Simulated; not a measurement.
`[CH3][GeH]([F])[SH]` + `N=C=O` → `[CH3][GeH]([F])[N]=C=O` + H₂S at 500 K and 1 bar (ligand exchange at a Ge–S bond).

Computed with an electronic-structure code on PBE0-D4/def2-TZVP structures; ΔE is electronic, products minus reactants. CBS: MP2 limit from def2 TZ/QZ plus the TZ coupled-cluster correction, frozen cores. This one scheme is used for every species. For Ge outer-core shells are correlated without core-valence functions, which leaves a few kJ/mol of doubt a bond. Scalar relativity is left out up to krypton. One conformer a species, not always the lowest.

| species | CCSD(T)/CBS energy (Eh) | H − E (kJ/mol) | S (J/(mol·K)) |
| --- | --- | --- | --- |
| `[CH3][GeH]([F])[SH]` | -2614.81526 | 193.0 | 408.1 |
| `N=C=O` | -168.51995 | 77.7 | 264.2 |
| `[CH3][GeH]([F])[N]=C=O` | -2384.36410 | 209.8 | 454.1 |
| H₂S | -398.97279 | 57.0 | 224.0 |

H − E and S are ideal-gas, rigid-rotor, harmonic terms from PBE0-D4/def2-TZVP, for one conformer and one mirror image of each species. 1 Eh = 2625.50 kJ/mol, R = 8.31446 J/(mol·K).

Task: By hand: ΔE, ΔH, ΔS and ΔG.

Result: ΔE = (-2384.36410) + (-398.97279) − (-2614.81526) − (-168.51995) = -0.00168 Eh = -4.4 kJ/mol. Δ(H − E) = 209.8 + 57.0 − 193.0 − 77.7 = -3.9, so ΔH = -8.3 kJ/mol. ΔS = 454.1 + 224.0 − 408.1 − 264.2 = 5.8 J/(mol·K). ΔG = -8.3 − 500 × (5.8)/1000 = -11.2 kJ/mol.

Task: By hand: the equilibrium constant, and the temperature at which ΔG would vanish if ΔH and ΔS stayed fixed.

Result: log₁₀ K = −ΔG/(RT ln 10) = 1.2. ΔH and −TΔS have one sign here, so there is no such temperature. One of them is within its doubt of zero, so this could turn.

TΔS isn't small against ΔH here. A doubt of 5 kJ/mol in ΔE shifts log₁₀ K by 0.5 here. Other conformers and mirror images would add mixing entropy, several J/(mol·K) or more a flexible species. Modes under 60 cm⁻¹, often nearly free rotors, make the harmonic entropy too high. These are equilibria of isolated gas molecules and say nothing of rates. Largest T1 diagnostic: 0.018 (customary marks: 0.02 for closed shells, 0.045 for open ones).

Wall-clock times of runs on species here (3 to 10 atoms): PBE0-D4/def2-TZVP relaxation (4 runs), 0.6 s to 2.7 min each; PBE0-D4/def2-TZVP vibrational analysis (4 runs), 2.9 s to 3.3 min each. They ran on 2 to 4 threads of Arm Neoverse V2 or Intel Xeon Platinum 8581C (where recorded). Some hosts were shared, and the program was a development build.
